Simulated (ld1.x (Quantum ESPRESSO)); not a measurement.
## BP86 ultrasoft dataset for zirconium (Zr), scalar-relativistic all-electron reference.

* Element: zirconium
* Generator: ld1.x (Quantum ESPRESSO) 7.5
* Type: ultrasoft
* Functional: BP86
* Relativity: scalar-relativistic
* Frozen core: [Ar] 3d10 4s2
* Valence charge: 10
* Reference configuration: 4p6 4d2 5s1.5 5p0.5
* Partial waves: 5s (bound): rcut 2.40, rcutus 2.95 bohr; 5s channel at 0.25 Ry: rcut 2.40, rcutus 2.95 bohr; 4p (bound): rcut 2.15, rcutus 2.90 bohr; 5p (bound): rcut 2.15, rcutus 2.90 bohr; 4d (bound): rcut 1.95, rcutus 2.60 bohr; 4d channel at 0.3 Ry: rcut 1.95, rcutus 2.60 bohr
* Local potential: all-electron potential smoothed inside 2.45 bohr (lloc = -1)
* Core correction: Bessel-smoothed model core inside 2.55 bohr
* Augmentation charge: built from norm-conserving waves at rcut, not smoothed further

All-electron outer shells of the reference configuration (BP86, scalar-relativistic, ld1.x):

```csv
shell,level (eV),outermost node (bohr),outermost maximum (bohr)
3d,-175.51,–,0.35
4s,-55.24,0.55,1.08
4p,-33.17,0.56,1.17
5s,-4.96,1.47,3.11
4d,-4.26,0.58,1.61
5p,-1.88,1.70,4.10
```

(1) Does this generation succeed?

Answers

(1) No. ld1.x (Quantum ESPRESSO) 7.5 stopped with "run_pseudo: Errors in PS-KS equation": the pseudo-atom solver did not find the valence states with the expected number of nodes, which is the usual sign of a ghost state. Before that it printed "Warning: n=1, l=0 expected 0 nodes, found 1".

The run behind this lasted 1.4 s of wall time on one thread (processor not recorded).
